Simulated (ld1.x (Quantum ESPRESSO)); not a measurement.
polonium RRKJ: all-electron and pseudo phase curves

```
Element                 : polonium
Generator               : ld1.x (Quantum ESPRESSO) 7.5
Type                    : norm-conserving RRKJ (Kleinman–Bylander form)
Functional              : revPBE
Relativity              : scalar-relativistic
Frozen core             : [Xe] 4f14
Valence charge          : 16
Reference configuration : 5d10 6s2 6p3 (charge +1)
Partial waves           : 6p (bound): rc 2.00 bohr; 5d (bound): rc 1.00 bohr; 6s (bound): rc 1.50 bohr
Local potential         : the s channel
Core correction         : none
```

The phase is arctan(r·u′/u) with u = r·R(r), unwrapped; energies in Ry, scanned from -5 to 5 Ry. A pole is an energy at which the radial function vanishes at the test radius. The pseudo phase is shifted by a multiple of π to meet the all-electron one at the reference energy, and phase errors are pseudo minus all-electron; the curves can meet again beyond the range given. Levels narrower than the energy grid can be missing from the lists of poles.

```json
{"channel": "s", "radius (bohr)": "2.20", "reference energy (Ry)": "-1.83", "poles, all-electron": "0.56", "poles, pseudo": "0.23, 3.57", "unbroken range about the reference energy with phases within 0.05 rad": "below 0.7", "phase error 1 Ry above the reference energy (rad)": "-0.009"}
{"channel": "p", "radius (bohr)": "2.20", "reference energy (Ry)": "-0.95", "poles, all-electron": "3.03", "poles, pseudo": "2.73", "unbroken range about the reference energy with phases within 0.05 rad": "below 4.9", "phase error 1 Ry above the reference energy (rad)": "-0.008"}
{"channel": "d", "radius (bohr)": "2.20", "reference energy (Ry)": "-3.07", "poles, all-electron": "-2.79", "poles, pseudo": "-2.79", "unbroken range about the reference energy with phases within 0.05 rad": "below 0.3", "phase error 1 Ry above the reference energy (rad)": "+0.004"}
```

Phases in the p channel:

| E (Ry) | all-electron | pseudo |
| --- | --- | --- |
| -5.00 | 1.319 | 1.312 |
| -4.48 | 1.295 | 1.289 |
| -3.96 | 1.265 | 1.259 |
| -3.44 | 1.224 | 1.219 |
| -2.92 | 1.166 | 1.161 |
| -2.40 | 1.076 | 1.071 |
| -1.88 | 0.919 | 0.915 |
| -1.36 | 0.601 | 0.599 |
| -0.84 | -0.056 | -0.056 |
| -0.32 | -0.767 | -0.772 |
| 0.20 | -1.131 | -1.140 |
| 0.72 | -1.308 | -1.319 |
| 1.24 | -1.408 | -1.421 |
| 1.76 | -1.473 | -1.487 |
| 2.28 | -1.520 | -1.536 |
| 2.80 | -1.557 | -1.576 |
| 3.32 | -1.587 | -1.611 |
| 3.84 | -1.615 | -1.643 |
| 4.36 | -1.640 | -1.677 |
| 4.88 | -1.666 | -1.715 |

Time and hardware: the run behind this took 3.4 s (wall time) on one thread (processor not recorded).
